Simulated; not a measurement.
Correlation energies from several functionals, in hartree. Species: Rf4+ [Rn] 5f14; I2+ [Kr] 4d10 5s2 5p3; Lu+ [Xe] 4f14 6s2. Method: non-relativistic Kohn-Sham, PBE, spin-polarised, spherical densities, point nucleus; computed with a radial shooting solver on a logarithmic mesh with Libxc functionals. Every spin shell is full or empty, so the densities are truly spherical. Functionals are evaluated on that one density, not self-consistently.

functional     Rf4+      I2+      Lu+
PW92        -11.044  -4.9535  -7.1834
VWN5        -11.087  -4.9755  -7.2133
PZ          -11.058  -4.9502  -7.1876
Chachiyo    -10.936  -4.8885  -7.1018
PBEsol      -7.3985  -3.1253  -4.6786
LYP         -5.6493  -2.6051  -3.7666
P86         -7.4388  -3.1331  -4.6967
PW91        -7.1181  -2.9876  -4.4783
AM05        -10.471  -4.6216  -6.7482
OP (B88)    -5.5863  -2.5263  -3.6782
TPSS        -6.6501  -2.7629  -4.1664
revTPSS     -6.6931  -2.7947  -4.2055
SCAN        -6.7086  -2.7580  -4.2345
r2SCAN      -6.7079  -2.7756  -4.2526
B95         -8.3555  -3.3841  -5.1758

Timing: 3 timed runs behind this took 0.21 to 0.31 s of wall time each, on one thread (processor not recorded).
